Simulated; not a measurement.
All-electron atom: C2+ in [He] 2s2 (the NIST ground configuration). All-electron calculation, Dirac Kohn-Sham, BP86, spin-unpolarised, spherical densities, point nucleus. Program: a radial shooting solver on a logarithmic mesh with Libxc functionals.

Unscreened Slater integrals over Kohn-Sham orbitals (eV). Large and small components are both included.

| integral | value |
|---|---|
| F0(2s1/2,2s1/2) | 18.094 |
| F0(2s1/2,1s1/2) | 25.350 |
| G0(2s1/2,1s1/2) | 2.0344 |
| F0(1s1/2,1s1/2) | 95.174 |

Time and hardware: the calculation behind this took 0.05 s on one thread (processor not recorded).
